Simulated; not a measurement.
A single point on `C[O][Hf]1234([Cl])([N](C)C)[C@H]5[C@@H]1[C@@H]2[C@@H]3[C@H]54`.

```yaml
crystal:
  periodic: [false, false, false]
  atoms:
    - {symbol: C, position_ang: [-1.322226, -2.562368, -1.611994]}
    - {symbol: O, position_ang: [-0.886359, -1.277830, -1.322904]}
    - {symbol: Hf, position_ang: [0.244180, 0.133351, -0.700202]}
    - {symbol: Cl, position_ang: [0.939336, 1.400887, -2.619482]}
    - {symbol: N, position_ang: [-1.077818, 1.354883, 0.245337]}
    - {symbol: C, position_ang: [-2.463239, 1.077263, 0.528450]}
    - {symbol: C, position_ang: [-0.651152, 2.611615, 0.806880]}
    - {symbol: C, position_ang: [1.244541, -1.376168, 1.050109]}
    - {symbol: C, position_ang: [1.494597, -0.051601, 1.472527]}
    - {symbol: C, position_ang: [2.397607, 0.530231, 0.558163]}
    - {symbol: C, position_ang: [2.720231, -0.441656, -0.418311]}
    - {symbol: C, position_ang: [2.015360, -1.618508, -0.110230]}
    - {symbol: H, position_ang: [-2.359210, -2.695262, -1.284997]}
    - {symbol: H, position_ang: [-0.704450, -3.314115, -1.105472]}
    - {symbol: H, position_ang: [-1.277284, -2.748865, -2.689998]}
    - {symbol: H, position_ang: [-3.117068, 1.864640, 0.126175]}
    - {symbol: H, position_ang: [-2.655471, 1.018201, 1.611127]}
    - {symbol: H, position_ang: [-2.766993, 0.130170, 0.079011]}
    - {symbol: H, position_ang: [-1.243077, 3.447639, 0.408281]}
    - {symbol: H, position_ang: [0.394963, 2.822125, 0.562519]}
    - {symbol: H, position_ang: [-0.749338, 2.630308, 1.903905]}
    - {symbol: H, position_ang: [0.582690, -2.081198, 1.532495]}
    - {symbol: H, position_ang: [1.056613, 0.433594, 2.332003]}
    - {symbol: H, position_ang: [2.780718, 1.540073, 0.592471]}
    - {symbol: H, position_ang: [3.370427, -0.290415, -1.266614]}
    - {symbol: H, position_ang: [2.032422, -2.536975, -0.679260]}
basis:
  gaussian: {orbitals: def2-TZVPP}
hamiltonian: {xc: pbe}
correlation: {method: rpa}
```

```sh
$ dft run in.yaml --threads 11 --pin off --events-out ev --progress --plain --max-ram 174080MiB --backend cuda --devices 0, --max-vram 75GiB
```

Shortened log:

```
Functional definition: PBE
3609 factors; integrals over basis functions are off by at most 1.2e-3 eV
mean field evaluation 1: about -25842.8614 eV, gradient 1.3e2 eV
mean field evaluation 2: about -25842.8339 eV, gradient 1.3e2 eV
mean field evaluation 4: about -25869.2388 eV, gradient 7.0e1 eV
mean field evaluation 8: about -25881.2262 eV, gradient 3.4e0 eV
mean field evaluation 16: about -25881.2500 eV, gradient 1.4e-2 eV
mean field -25881.24999823 eV, -951.1183944935 hartree, gradient 6.3e-6 eV, S^2 0.000000; 0 other end points of the search recorded, 0 dependent functions left out
15 core orbitals not correlated: weight in the atoms' cores, before any rotation towards them, 1.000 or more for the frozen orbitals, at most 0.000 for the correlated occupied ones
reference -25786.15875014 eV, -947.6238555815 hartree; 38, 38 occupied and 551, 551 virtual orbitals, 3609 factors
Total energy: -25885.88601682 eV, -951.2887650343 hartree
```

It took 13 s on 11 threads of an AMD EPYC 7R13 on a shared host and a whole NVIDIA H100 80 GB, with 4 GiB of host memory at the peak.
